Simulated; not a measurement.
Effect of the nuclear size on neutral thorium, [Rn] 6d2 7s2. All-electron calculation, Dirac Kohn-Sham, PBE, spin-unpolarised, spherical densities, finite nucleus; open shells fill j = l - 1/2 first; Fermi nuclear charge, rms radius 5.7848 fm. Program: a radial shooting solver on a logarithmic mesh with Libxc functionals. The rms radius is varied about that value; shifts are against it.

| rms radius (fm) | total energy shift (eV) | density at nucleus (e/bohr^3) | 1s1/2 shift (meV) | 2s1/2 shift (meV) | 6s1/2 shift (meV) | 6p1/2 shift (meV) | 7s1/2 shift (meV) | 6d3/2 shift (meV) | 7p1/2 (empty) shift (meV) |
|---|---|---|---|---|---|---|---|---|---|
| 5.0848 | -68.6 | 5.591e+06 | -26700 | -4400 | -12.0 | 1.08 | -1.03 | 1.09 | 0.424 |
| 5.3799 | -40.2 | 5.424e+06 | -15600 | -2580 | -7.04 | 0.632 | -0.605 | 0.636 | 0.249 |
| 5.7848 | 0 | 5.217e+06 | 0.000 | 0.000 | 0.000 | 0.000 | 0.000 | 0.000 | 0.000 |
| 5.9873 | 20.6 | 5.121e+06 | 8020 | 1320 | 3.61 | -0.323 | 0.310 | -0.326 | -0.127 |
| 6.8666 | 114 | 4.756e+06 | 44300 | 7300 | 19.9 | -1.78 | 1.71 | -1.80 | -0.703 |

Slopes of the eigenvalues against <r^2> in GHz/fm^2, as finite differences over the two radii next to the reference (eigenvalue slopes, not the field-shift constants of lines): 1s1/2 829000, 2s1/2 137000, 6s1/2 373, 6p1/2 -33.5, 7s1/2 32.0, 6d3/2 -33.7, 7p1/2 (empty) -13.2.

Run times: 5 timed runs behind this needed 0.16 to 0.18 s of wall time each (median 0.16 s), on one thread (processor not recorded).
